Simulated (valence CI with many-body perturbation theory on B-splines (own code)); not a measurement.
## At LXXII: one-electron terms

Method: valence CI with perturbative core correlation (CI+MBPT): four valence electrons over a frozen Dirac-Fock core [Ne], a basis of 11 s, 11 p, 10 d, 8 f, 5 g, 2 h functions for each j, with the one-electron correlation potential Σ1 (screened to all orders), the two-electron term Σ2, the three-electron term Σ3, Breit, model QED; selected single and double excitations, second order for the rest, scaled by the run's own slope (own B-spline code, finite nucleus).

The last digits are not significant, and no measured levels were compared; by estimate large intervals hold to a few tenths of a per cent, small ones and those within an open d or f shell to about a per cent. Among the levels kept, up to 580 cm⁻¹ of a level comes from second order outside the variational space, and about a tenth of that is noise between levels of different J, which matters for small intervals.

These are the spectroscopic orbitals of the CI (the correlating ones are not listed), shaped by the core and the other valence electrons. h is the expectation value of the core's Dirac-Fock operator, without the valence repulsion; Σ1 is computed up to l = 3 at one energy for each symmetry, that of its lowest orbital but kept below the first core excitation, so for empty shells it is not the orbital's own correlation shift; Breit and QED include the response of the core, and the two lowest orbitals of each symmetry also the frequency dependence of Breit exchange, which makes a step in that column.

| Orbital | h (hartree) | Σ1 (cm⁻¹) | Breit (cm⁻¹) | QED (cm⁻¹) | ⟨r⟩ (bohr) |
| --- | --- | --- | --- | --- | --- |
| 3s1/2 | -367.92 | -7966 | 79972 | 69824 | 0.1536 |
| 4s1/2 | -199.29 | -2691 | 30786 | 27944 | 0.2860 |
| 5s1/2 | -124.55 | -1237 | 14602 | 13663 | 0.4609 |
| 6s1/2 | -85.092 | -676 | 8146 | 7684 | 0.6771 |
| 7s1/2 | -61.779 | -410 | 5003 | 4742 | 0.9350 |
| 8s1/2 | -46.875 | -268 | 3292 | 3130 | 1.234 |
| 3p1/2 | -360.52 | -10590 | 134729 | 8042 | 0.1436 |
| 4p1/2 | -196.23 | -3522 | 51972 | 3223 | 0.2778 |
| 5p1/2 | -123.02 | -1627 | 24809 | 1596 | 0.4541 |
| 6p1/2 | -84.223 | -891 | 13894 | 903 | 0.6718 |
| 7p1/2 | -61.239 | -542 | 8554 | 560 | 0.9312 |
| 8p1/2 | -46.517 | -355 | 5639 | 370 | 1.232 |
| 3p3/2 | -333.51 | -8260 | 67583 | 12260 | 0.1569 |
| 4p3/2 | -185.17 | -2920 | 26622 | 4991 | 0.2957 |
| 5p3/2 | -117.47 | -1385 | 14791 | 2499 | 0.4765 |
| 6p3/2 | -81.057 | -770 | 8378 | 1426 | 0.6988 |
| 7p3/2 | -59.267 | -473 | 5200 | 889 | 0.9628 |
| 8p3/2 | -45.206 | -312 | 3449 | 591 | 1.268 |
| 3d3/2 | -325.23 | -10662 | 59363 | -1378 | 0.1334 |
| 4d3/2 | -182 | -3069 | 21799 | -355 | 0.2744 |
| 5d3/2 | -115.91 | -1379 | 10400 | -138 | 0.4569 |
| 6d3/2 | -80.178 | -750 | 5807 | -67.8 | 0.6810 |
| 7d3/2 | -58.721 | -456 | 3576 | -38.3 | 0.9468 |
| 3d5/2 | -319.2 | -8811 | 28321 | 1706 | 0.1374 |
| 4d5/2 | -179.41 | -2518 | 10172 | 894 | 0.2793 |
| 5d5/2 | -114.58 | -1134 | 5029 | 489 | 0.4630 |
| 6d5/2 | -79.406 | -619 | 2814 | 291 | 0.6882 |
| 7d5/2 | -58.235 | -377 | 1737 | 186 | 0.9551 |
| 4f5/2 | -177.76 | -2547 | 2246 | -384 | 0.2423 |
| 5f5/2 | -113.76 | -1242 | 1537 | -198 | 0.4272 |
| 6f5/2 | -78.938 | -700 | 943 | -115 | 0.6535 |
| 7f5/2 | -57.944 | -434 | 627 | -72.0 | 0.9216 |
| 4f7/2 | -176.63 | -2344 | 731 | 226 | 0.2448 |
| 5f7/2 | -113.17 | -1134 | 494 | 114 | 0.4300 |
| 6f7/2 | -78.6 | -638 | 290 | 66.1 | 0.6569 |
| 7f7/2 | -57.731 | -395 | 193 | 41.8 | 0.9254 |
| 5g7/2 | -113.02 |  | 52.8 | -101 | 0.3773 |
| 6g7/2 | -78.509 |  | 52.2 | -59.1 | 0.6045 |
| 7g7/2 | -57.672 |  | 40.2 | -37.5 | 0.8735 |
| 5g9/2 | -112.68 |  | 12.8 | 76.9 | 0.3791 |
| 6g9/2 | -78.312 |  | 12.6 | 44.3 | 0.6065 |
| 7g9/2 | -57.548 |  | 9.3 | 27.8 | 0.8757 |
| 6h9/2 | -78.294 |  |  |  | 0.5382 |
| 6h11/2 | -78.164 |  |  |  | 0.5396 |

Among the shells of the start configuration 3s2 3p2, Σ1 is largest in size for 3p1/2, where it is 0.013 % of h.

Lowest root of each symmetry, sizes in configuration state functions:

```tsv
J	Parity	Roots	Reference	Variational	Second order	Change by selected CI (cm⁻¹)	Change by second order (cm⁻¹)
0	even	13	61	22599	37936	-13825	0
1	even	18	125	32000	119609	-11802	-48
2	even	27	164	32000	212847	-12580	-206
3	even	16	123	31999	216214	-15097	-207
4	even	12	79	31995	220582	-14272	-273
5	even	3	28	31998	69935	-13667	-38
0	odd	10	50	23678	22958	-11348	-1
1	odd	23	134	31995	130634	-13288	-92
2	odd	25	164	31991	179899	-11367	-164
3	odd	19	138	32000	226692	-13655	-258
4	odd	12	86	31999	199984	-11691	-234
5	odd	4	39	31995	70067	-18890	-82
6	odd	1	12	19626	80170	-15809	-23
```

Run time: the calculation behind this took 2.3 min on one thread of Intel Xeon Platinum 8259CL (Skylake/Cascade Lake). The host was shared with other jobs.
